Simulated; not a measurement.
Bonds to the group Y in nanodot Si35H35(Y), monohydride site nearest the centre. Isolated molecules, 0 K electronic values unless said otherwise. Each species was relaxed from one start; no search for lower structures was made at this level. Strings in code marks are SMILES.

The HOMO from two functionals at the same geometries (PBE-D3(BJ)/def2-SVP), both: PBE-D3(BJ)/def2-SVP and PBE0-D3(BJ)/def2-SVP.

```json
[
 {"species": "Y = ethyl (nanodot Si35H35(ethyl), monohydride site nearest the centre)", "PBE0-D3(BJ)/def2-SVP (eV)": "-6.97"},
 {"species": "Y = vinyl (nanodot Si35H35(vinyl), monohydride site nearest the centre)", "PBE0-D3(BJ)/def2-SVP (eV)": "-6.94"},
 {"species": "Y = allyl", "PBE0-D3(BJ)/def2-SVP (eV)": "-6.90"},
 {"species": "Y = trifluoromethyl (nanodot Si35H35(trifluoromethyl), monohydride site nearest the centre)", "PBE0-D3(BJ)/def2-SVP (eV)": "-7.10"}
]
```

Problem. What does PBE-D3(BJ)/def2-SVP give for each?

Solution. 
- Y = ethyl (nanodot Si35H35(ethyl), monohydride site nearest the centre): -6.02
- Y = vinyl (nanodot Si35H35(vinyl), monohydride site nearest the centre): -6.00
- Y = allyl: -5.91
- Y = trifluoromethyl (nanodot Si35H35(trifluoromethyl), monohydride site nearest the centre): -6.14
Over these rows, drawn at random from the members with no instability flagged (it was tested for open shells, ions and some series alone), PBE minus PBE0-D3(BJ): mean +0.96 eV, from +0.94 eV to +0.99 eV.
